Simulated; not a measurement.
A geometry relaxed with PBE0-D3(BJ)/def2-TZVP, charge 0, multiplicity 1:

```xyz
3

Ge    -0.0009     0.7474     0.0000
H     -1.1333    -0.3750     0.0000
H      1.1342    -0.3724     0.0000
```

Q: Write the SMILES and the bond lengths and angles.

A: `[GeH2]`
Bond lengths (Å): Ge1–H2 1.594, Ge1–H3 1.594. Angles (°): H2–Ge1–H3 90.6.
